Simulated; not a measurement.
hydrogen fluoride, charge +1, doublet, geometry from GFN2-xTB (a state made from the parent by changing its charge; the spin is typed, not shown lowest).

Here is a job for the program.
Input:
```yaml
crystal:
  periodic: [false, false, false]
  atoms:
    - {symbol: F, position_ang: [-0.00000000, -0.00000000, -0.10443316]}
    - {symbol: H, position_ang: [0.00000000, 0.00000000, 0.93989843]}
basis:
  gaussian:
    orbitals: 3-21G.json
hamiltonian:
  xc: b3lyp
total_charge: 1
magnetization: {spin_polarized: true, initial_magnetization: 1}
```
The basis file holds 3-21G in the JSON format of the Basis Set Exchange.

Q: What does this run give for the number of basis functions, total energy, <S^2>?

A: 
```yaml
number_of_basis_functions: 11
total_energy: -99.3219 Eh
"<S^2>": 0.751
```
